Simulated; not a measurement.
Results of a calculation; reference values are marked as such.
La+, configuration [Xe] 5d2.

Code: a radial shooting solver on a logarithmic mesh with Libxc functionals. Model: Dirac Kohn-Sham, PBE, spin-unpolarised, spherical densities, point nucleus; open shells are shared between the two j in proportion to 2j + 1; speed of light set to 116.481 atomic units (0.85 times the physical value, a model run).

Energy parts (eV):
| part | energy |
|---|---|
| total | -234478.04 |
| kinetic | 258788.73 |
| electron-nucleus | -577649.07 |
| Hartree | 90019.13 |
| exchange-correlation | -5636.83 |

Orbitals (lengths in bohr, moments of r in powers of bohr):
orbital,occ.,eigenvalue (eV),<r^4>
1s1/2,2,-39512.40,1.783e-06
2s1/2,2,-6364.734,0.0002893
2p1/2,2,-5997.580,0.0001808
2p3/2,4,-5398.776,0.0002452
3s1/2,2,-1364.626,0.01208
3p1/2,2,-1211.335,0.01127
3p3/2,4,-1094.233,0.01421
3d3/2,4,-833.0800,0.01103
3d5/2,6,-809.2428,0.01183
4s1/2,2,-279.2920,0.3154
4p1/2,2,-223.0265,0.3725
4p3/2,4,-198.1090,0.4655
4d3/2,4,-108.4490,0.7407
4d5/2,6,-104.3450,0.7944
5s1/2,2,-44.2097,10.33
5p1/2,2,-29.0397,17.55
5p3/2,4,-25.4547,22.88
5d3/2,0.8,-7.2258,179.5
5d5/2,1.2,-6.9663,198.8

The highest occupied level is 5d5/2 at -6.966 eV. The density falls to 0.001 e/bohr^3 at r = 4.43 bohr.

The calculation behind this took 0.2 s on one thread (processor not recorded).
